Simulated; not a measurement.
The gradient vanishes at this geometry of [SiHF]+.

```xyz
3

Si     0.0004    -0.0039     0.5485
H     -0.7915    -1.0105    -0.2522
F      0.7911     1.0145    -0.2962
```
Charge +1, spin multiplicity 2.

A frequency calculation with frozen-core CCSD(T)/def2-TZVP, unrestricted as run follows. What does it show?

Minimum. Vibrational wavenumbers (cm⁻¹): 675, 1041, 1993. No other multiplicity that converged ends lower. At this point <S²> of the reference = 0.76.
